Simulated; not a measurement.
Al(F)2(OH)(AsH3) (AlAsF2H4O), SMILES [AsH3].[OH][Al]([F])[F] (of its parts, which are bonded in the computed structure), neutral, multiplicity 1.

Geometry: ωB97X-D3(BJ)/def2-SVP. The geometry has at least one imaginary mode, so it is a saddle point at that level. The structure was generated by enumeration; whether it is a known compound was not checked. The values are those of a single conformer.

Two levels are set side by side: PBE/def2-SVPD and CAM-B3LYP/def2-SVPD. Energy differences of separate SCF runs at the same geometry; the states with an electron removed or added have multiplicity 2 and 2. Differences are taken from unrounded values.

| quantity | CAM-B3LYP |
|---|---|
| vertical ionisation energy (eV) | 11.58 |
| vertical singlet–triplet gap (eV) | 7.03 |

Problem. What does PBE give, and how far is it from CAM-B3LYP? (Estimate from the structure and the level; the computed values follow.)

Solution. 
```json
[
 {"quantity": "vertical ionisation energy (eV)", "PBE": "10.67", "PBE minus CAM-B3LYP": "-0.91"},
 {"quantity": "vertical singlet–triplet gap (eV)", "PBE": "6.50", "PBE minus CAM-B3LYP": "-0.53"}
]
```
